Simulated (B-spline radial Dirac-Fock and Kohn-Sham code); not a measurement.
## Form factor and incoherent scattering function of Mt⁹⁴⁺

System: meitnerium as Mt⁹⁴⁺, 1s2 2s2 2p6 3s2 3p3 (predicted ground configuration).

The computed values come from an atomic code on a B-spline grid: configuration-average Dirac-Fock orbitals. f₀ is the Fourier transform of the spherical electron density, S the Waller-Hartree incoherent function, and s = sin θ/λ. The electron scattering factor follows from the Mott-Bethe formula f_e = 0.023934 Å⁻¹·(Z − f₀)/s².

| s (Å⁻¹) | f₀ | S | f_e (Å) |
| --- | --- | --- | --- |
| 0 | 15.000 | 0.000 | – |
| 0.05 | 14.998 | 0.002 | 899.934 |
| 0.1 | 14.994 | 0.008 | 224.995 |
| 0.15 | 14.986 | 0.018 | 100.006 |
| 0.2 | 14.975 | 0.033 | 56.260 |
| 0.25 | 14.960 | 0.051 | 36.012 |
| 0.3 | 14.943 | 0.073 | 25.013 |
| 0.35 | 14.922 | 0.099 | 18.381 |
| 0.4 | 14.899 | 0.129 | 14.076 |
| 0.45 | 14.872 | 0.163 | 11.125 |
| 0.5 | 14.842 | 0.201 | 9.014 |
| 0.6 | 14.774 | 0.287 | 6.264 |
| 0.7 | 14.693 | 0.387 | 4.606 |
| 0.8 | 14.602 | 0.500 | 3.530 |
| 0.9 | 14.500 | 0.626 | 2.792 |
| 1 | 14.387 | 0.764 | 2.264 |
| 1.1 | 14.264 | 0.912 | 1.874 |
| 1.2 | 14.132 | 1.070 | 1.577 |
| 1.4 | 13.842 | 1.410 | 1.162 |
| 1.6 | 13.521 | 1.777 | 0.893 |
| 1.8 | 13.176 | 2.161 | 0.708 |
| 2 | 12.810 | 2.555 | 0.576 |
| 2.5 | 11.843 | 3.543 | 0.372 |
| 3 | 10.860 | 4.475 | 0.261 |
| 3.5 | 9.921 | 5.312 | 0.194 |
| 4 | 9.065 | 6.044 | 0.149 |
| 5 | 7.666 | 7.239 | 0.097 |
| 6 | 6.644 | 8.183 | 0.068 |

f₀ starts at the number of electrons, 15, and has fallen to half at s ≈ 5.16 Å⁻¹. The sum of ⟨r²⟩ over the electrons is 0.08655 bohr². For an ion f_e diverges as s goes to zero, because of the net charge.
